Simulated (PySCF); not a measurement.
Si(Cl)(F)2(NCO) (CClF₂NOSi), SMILES F[Si](N=C=O)(Cl)F.

The structure is a stationary point at B3LYP-D3(BJ)/def2-SVP. Other conformers were not sampled.

Two levels are set side by side: PBE/def2-TZVP (PySCF) and PBE0/def2-TZVP (PySCF). Same geometry, gas phase. Differences are taken from unrounded values.

```csv
quantity,PBE0
orbital gap (eV),9.42
highest occupied level (eV),-9.65
lowest empty level (eV),-0.23
dipole moment (D),0.59
mean polarisability (bohr³),51.3
```

**Question.** What does PBE give, and how far is it from PBE0? (Estimate from the structure and the level; the computed values follow.)

**Answer.** 
| quantity | PBE | PBE minus PBE0 |
|---|---|---|
| orbital gap (eV) | 6.94 | -2.47 |
| highest occupied level (eV) | -8.18 | 1.46 |
| lowest empty level (eV) | -1.24 | -1.01 |
| dipole moment (D) | 0.54 | -0.04 |
| mean polarisability (bohr³) | 53.7 | 2.4 |

PBE's occupied levels lie high since its potential decays too fast outside the molecule; exact exchange lowers them and widens the gap. PBE's more diffuse valence density responds more strongly to a field. Differences between two approximate levels are no errors against the true value.

Rough cost on one machine, each run with all the roots and properties that it gave: PBE0 against PBE within a factor of 2.
